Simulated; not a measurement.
Species: the curium ion Cm2+. Configuration: [Rn] 5f8.

All-electron calculation, scalar-relativistic Kohn-Sham, LDA (Slater exchange, Perdew-Wang correlation), spin-polarised, spherical densities, finite nucleus; open shells are filled with parallel spins first (spin-orbit coupling, left out, can overturn this in heavy ions); Fermi nuclear charge, rms radius 5.8153 fm. Program: a radial shooting solver on a logarithmic mesh with Libxc functionals.

Energy parts (hartree):
total: -31183.6655
kinetic: 37301.0474
electron-nucleus: -79489.1517
Hartree: 11499.2214
exchange-correlation: -494.7826

Orbitals (lengths in bohr, moments of r in powers of bohr):
orbital  occ.  eigenvalue (hartree)      <r^2>
1s down     1             -4726.619  0.0002320
1s up       1             -4726.619  0.0002320
2s up       1             -898.9604   0.003445
2s down     1             -898.9590   0.003445
2p up       3             -736.0992   0.003150
2p down     3             -736.0979   0.003150
3s up       1             -230.4252    0.02208
3s down     1             -230.4012    0.02207
3p up       3             -185.6592    0.02406
3p down     3             -185.6342    0.02406
3d up       5             -149.1646    0.02010
3d down     5             -149.1444    0.02010
4s up       1             -60.46831     0.1009
4s down     1             -60.45047     0.1009
4p up       3             -45.86087     0.1191
4p down     3             -45.84432     0.1191
4d up       5             -31.99602     0.1293
4d down     5             -31.97782     0.1292
4f up       7             -17.61492     0.1251
4f down     7             -17.58951     0.1250
5s up       1             -14.07531     0.4211
5s down     1             -13.99628     0.4195
5p up       3              -9.45377     0.5397
5p down     3              -9.35492     0.5373
5d up       5              -4.82534     0.7406
5d down     5              -4.70940     0.7377
6s up       1              -2.49426      2.044
6s down     1              -2.38474      2.079
6p up       3              -1.40788      3.214
6p down     3              -1.32622      3.332
5f up       7              -0.67076      1.942
5f down     1              -0.55934      2.140

The highest occupied level is 5f down at -15.220 eV. The density falls to 0.001 e/bohr^3 at r = 3.64 bohr. The spin density at the nucleus is -19.28 e/bohr^3 (1s 0.02, 2s -3.51, 3s -15.39, 4s 11.25, 5s -62.40, 6s 50.75). Spin moment in Bohr magnetons: 6. The electron density at the nucleus is 9.606e+06 e/bohr^3 (large components only). For comparison, the ionisation energy in NIST's Atomic Spectra Database is 20.1 eV (semi-empirical). In exact Kohn-Sham theory the highest level is minus the ionisation energy, but local and semilocal functionals leave it too shallow, through self-interaction and a potential that decays too fast; potentials with the right tail come closer. Summed over all electrons, <r^2> = 55.33 bohr^2, which gives a Langevin (diamagnetic) susceptibility term of -43.8 x 10^-6 cm^3/mol.

Run time: the run behind this took 0.36 s of wall time on one thread (processor not recorded).
